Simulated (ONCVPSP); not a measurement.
## nobelium (No): variants of one ONCV potential

Base potential:

```json
{
  "Element": "No",
  "Generator": "ONCVPSP 4.0.1",
  "Type": "optimised norm-conserving Vanderbilt (ONCV)",
  "Functional": "LDA (Perdew-Wang 92)",
  "Relativity": "scalar-relativistic",
  "Frozen core": "[Xe] 4f14 5d10 5f14",
  "Valence charge": "10",
  "Reference configuration": "6s2 6p6 7s1 7p1",
  "Partial waves": "6s+7s: rc 1.85 bohr, ncon 4, nbas 8, qcut 5 1/bohr, 2 projectors; 6p+7p: rc 2.70 bohr, ncon 5, nbas 9, qcut 5.4 1/bohr, 2 projectors; d scattering state at 0.12 Ha: rc 2.85 bohr, ncon 4, nbas 7, qcut 3.9 1/bohr, 2 projectors, debl 3.9 Ha",
  "Local potential": "polynomial inside 1.75 bohr (lpopt 4, dvloc0 6 Ha)",
  "Core correction": "Teter function, fcfact 4.75, rcfact 1.15"
}
```

In the d channel the program set the typed energies aside and used 0.050, 3.950 Ha.

All-electron outer shells of the reference configuration (LDA (PZ), scalar-relativistic, ld1.x):

| shell | level (eV) | outermost node (bohr) | outermost maximum (bohr) |
| --- | --- | --- | --- |
| 6s | -66.44 | 0.64 | 1.09 |
| 6p | -27.96 | 0.73 | 1.35 |
| 5f | -8.03 | 0.36 | 0.79 |
| 7s | -5.65 | 1.44 | 2.97 |
| 7p | -1.73 | 1.93 | 4.71 |

Cutoffs, loose and tight: the cutoffs (Ha) at which the residual kinetic energy of the hardest occupied pseudo-wave falls to 1 and 0.1 mHa per electron. They do not see the model core or the augmentation charge, which bear on the density cutoff. Test errors are all-electron minus pseudo excitation energies from the reference, over the configurations 6s2 6p6 7s2 7p0; 6s2 6p6 7s1 7p0; 6s2 6p6 7s0 7p0; 6s2 6p6 6d1 7s1 7p0. A dash means not determined; rows that change the core or the reference have their own tests.

| change | outcome | cutoff, loose | cutoff, tight | bound ghosts | GHOST(+) flags above zero | largest test error (meV) |
| --- | --- | --- | --- | --- | --- | --- |
| base | generated, projector energies reset by the program | 12 Ha | 46 Ha | none | none | +37 |
| p: rc 1.8 | generated, projector energies reset by the program | 27 Ha | 74 Ha | none | p | +36 |
| p: rc 2.08 | generated, projector energies reset by the program | 12 Ha | 46 Ha | none | none | +37 |
| p: rc 2.26 | generated, projector energies reset by the program | 12 Ha | 46 Ha | none | none | +37 |
| p: rc 2.52 | generated, projector energies reset by the program | 12 Ha | 46 Ha | none | none | +37 |
| p: rc 2.84 | generated, projector energies reset by the program | 12 Ha | 46 Ha | none | none | +37 |
| p: rc 3.06 | generated, projector energies reset by the program | 12 Ha | 46 Ha | none | none | +37 |
| p: rc 3.3 | generated, projector energies reset by the program | 12 Ha | 46 Ha | none | none | +37 |
| p: rc 3.42 | generated, projector energies reset by the program | 12 Ha | 46 Ha | none | none | +36 |
| p: rc 3.74 | generated, projector energies reset by the program | 12 Ha | 46 Ha | none | none | +35 |
| p: rc 3.9 | generated, projector energies reset by the program | 12 Ha | 46 Ha | none | none | +33 |

Reading the sweep of the p radius (base included, trends over the rows without a ghost): The loose cutoff falls from 27 Ha at 1.8 to 12 Ha at 3.9 bohr. A larger radius leaves more room for a smooth pseudo-wave, so fewer plane waves are needed; a smaller one forces it to follow the all-electron wave where it bends sharply. The median size of the test errors (rows with all tests solved) stays near 6.5 meV.

Run times: 11 timed runs behind this needed 7 to 9.8 s of wall time each (median 9.2 s), on one thread (processor not recorded).
